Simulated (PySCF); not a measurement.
**Basis-set dependence of population analyses: `CO[Si@@H](O)[SeH]`**

Species: CH₆O₂SeSi.
Atom-mapped SMILES: `[CH3:1][O:2][Si@@H:3]([OH:4])[SeH:5]` (hydrogens: H6, H7, H8 on C1; H9 on Si3; H10 on O4; H11 on Se5)

PBE0 throughout (PySCF), one geometry, spherical d and f functions. Isolated species at its PBE0-D3(BJ)/def2-SVP geometry (one conformer only). The calculation is non-relativistic, for selenium too. Atoms taken as equivalent share a column and are averaged. The first 7 of 9 kinds of atom are listed.

Mulliken charges (e):

```json
{"basis": "STO-3G", "functions": "48", "C1": "-0.134", "O2": "-0.375", "Si3": "+0.825", "O4": "-0.428", "Se5": "-0.221", "H6/H7/H8": "+0.079", "H9": "-0.117"}
{"basis": "pcSseg-0", "functions": "77", "C1": "-0.299", "O2": "-0.857", "Si3": "+1.209", "O4": "-0.812", "Se5": "-0.364", "H6/H7/H8": "+0.227", "H9": "-0.081"}
{"basis": "6-31G", "functions": "79", "C1": "-0.216", "O2": "-0.722", "Si3": "+0.991", "O4": "-0.768", "Se5": "-0.151", "H6/H7/H8": "+0.179", "H9": "-0.104"}
{"basis": "6-31G*", "functions": "104", "C1": "-0.269", "O2": "-0.559", "Si3": "+0.877", "O4": "-0.708", "Se5": "-0.372", "H6/H7/H8": "+0.179", "H9": "-0.079"}
{"basis": "cc-pVDZ", "functions": "117", "C1": "+0.077", "O2": "-0.416", "Si3": "+0.576", "O4": "-0.329", "Se5": "-0.246", "H6/H7/H8": "+0.048", "H9": "-0.066"}
{"basis": "def2-SVP", "functions": "122", "C1": "+0.130", "O2": "-0.502", "Si3": "+0.736", "O4": "-0.386", "Se5": "-0.307", "H6/H7/H8": "+0.046", "H9": "-0.087"}
{"basis": "aug-cc-pVDZ", "functions": "186", "C1": "+0.908", "O2": "-0.849", "Si3": "+1.054", "O4": "-0.659", "Se5": "-0.436", "H6/H7/H8": "-0.215", "H9": "+0.311"}
{"basis": "def2-TZVP", "functions": "214", "C1": "-0.217", "O2": "-0.321", "Si3": "+0.533", "O4": "-0.511", "Se5": "-0.305", "H6/H7/H8": "+0.127", "H9": "-0.029"}
{"basis": "cc-pVTZ", "functions": "251", "C1": "-0.094", "O2": "-0.295", "Si3": "+0.472", "O4": "-0.336", "Se5": "-0.236", "H6/H7/H8": "+0.086", "H9": "-0.038"}
```

IAO charges (e):

| basis | functions | C1 | O2 | Si3 | O4 | Se5 | H6/H7/H8 | H9 |
| --- | --- | --- | --- | --- | --- | --- | --- | --- |
| STO-3G | 48 | -0.259 | -0.460 | +0.939 | -0.567 | -0.141 | +0.124 | -0.119 |
| pcSseg-0 | 77 | -0.215 | -0.595 | +1.040 | -0.711 | -0.258 | +0.142 | -0.112 |
| 6-31G | 79 | -0.234 | -0.598 | +1.016 | -0.725 | -0.233 | +0.149 | -0.101 |
| 6-31G* | 104 | -0.194 | -0.636 | +1.179 | -0.761 | -0.284 | +0.137 | -0.147 |
| cc-pVDZ | 117 | -0.191 | -0.630 | +1.164 | -0.758 | -0.278 | +0.136 | -0.148 |
| def2-SVP | 122 | -0.184 | -0.629 | +1.176 | -0.756 | -0.277 | +0.133 | -0.155 |
| aug-cc-pVDZ | 186 | -0.200 | -0.642 | +1.177 | -0.780 | -0.284 | +0.141 | -0.145 |
| def2-TZVP | 214 | -0.199 | -0.654 | +1.223 | -0.791 | -0.288 | +0.141 | -0.159 |
| cc-pVTZ | 251 | -0.201 | -0.649 | +1.210 | -0.786 | -0.287 | +0.141 | -0.155 |

Hirshfeld charges (e):

| basis | functions | C1 | O2 | Si3 | O4 | Se5 | H6/H7/H8 | H9 |
| --- | --- | --- | --- | --- | --- | --- | --- | --- |
| STO-3G | 48 | +0.039 | -0.242 | +0.557 | -0.253 | -0.231 | +0.013 | -0.080 |
| pcSseg-0 | 77 | -0.023 | -0.252 | +0.453 | -0.317 | -0.116 | +0.039 | -0.075 |
| 6-31G | 79 | -0.011 | -0.268 | +0.425 | -0.317 | -0.121 | +0.044 | -0.059 |
| 6-31G* | 104 | -0.012 | -0.236 | +0.388 | -0.294 | -0.140 | +0.042 | -0.066 |
| cc-pVDZ | 117 | -0.031 | -0.218 | +0.397 | -0.289 | -0.113 | +0.040 | -0.075 |
| def2-SVP | 122 | -0.032 | -0.224 | +0.405 | -0.294 | -0.112 | +0.041 | -0.077 |
| aug-cc-pVDZ | 186 | -0.042 | -0.240 | +0.421 | -0.306 | -0.094 | +0.043 | -0.069 |
| def2-TZVP | 214 | -0.037 | -0.234 | +0.407 | -0.303 | -0.102 | +0.043 | -0.071 |
| cc-pVTZ | 251 | -0.038 | -0.229 | +0.408 | -0.299 | -0.104 | +0.043 | -0.072 |

Some averages cover members that differ in this geometry, most widely: H6/H7/H8, Mulliken in aug-cc-pVDZ -0.292 to -0.175; H6/H7/H8, IAO in 6-31G +0.137 to +0.170; H6/H7/H8, IAO in pcSseg-0 +0.131 to +0.161; H6/H7/H8, Mulliken in cc-pVTZ +0.076 to +0.105 e.

Which scheme is steadiest as the basis changes?

Largest range over the bases for any column: Hirshfeld 0.17 e, IAO 0.28 e, Mulliken 1.21 e. Hirshfeld charges move least and Mulliken charges most, counted in e. Without the minimal STO-3G basis the ranges are Hirshfeld 0.06, IAO 0.21, Mulliken 1.21 e.

How much do the charges still move between the two largest bases, def2-TZVP and cc-pVTZ?

At most, over all atoms: Mulliken 0.174 e, IAO 0.013 e, Hirshfeld 0.005 e.

What do the same runs give for the total energy, the frontier levels and the dipole moment?

| basis | energy (Eh) | HOMO (eV) | LUMO (eV) | μ (D) |
| --- | --- | --- | --- | --- |
| STO-3G | -2850.1335 | -4.10 | 4.93 | 0.92 |
| pcSseg-0 | -2879.1545 | -7.40 | 0.25 | 0.94 |
| 6-31G | -2882.1633 | -7.35 | 0.31 | 1.20 |
| 6-31G* | -2882.3679 | -7.07 | 0.48 | 0.60 |
| cc-pVDZ | -2882.6662 | -7.03 | 0.31 | 0.54 |
| def2-SVP | -2882.1657 | -7.06 | 0.30 | 0.64 |
| aug-cc-pVDZ | -2882.6924 | -7.19 | -0.42 | 0.73 |
| def2-TZVP | -2882.8010 | -7.19 | 0.03 | 0.71 |
| cc-pVTZ | -2882.8362 | -7.18 | 0.05 | 0.64 |

The dipole is fixed by the density alone, so its range of 0.66 D shows that the density itself changes with the basis, not only its division among atoms.

Cost: 9 timed runs behind this (inputs of 11 atoms) needed 3.9 to 69 s of wall time each (median 21 s), on one thread of Arm Neoverse N1 or Arm Neoverse V1. For example: PBE0/STO-3G NMR shielding, 3.9 s; PBE0/pcSseg-0 NMR shielding, 12 s; PBE0/6-31G* NMR shielding, 19 s; PBE0/cc-pVDZ NMR shielding, 23 s; PBE0/aug-cc-pVDZ NMR shielding, 44 s; PBE0/cc-pVTZ NMR shielding, 69 s. The times give a sense of scale, and aren't a controlled comparison. The hosts were shared with other jobs, which can slow a run.
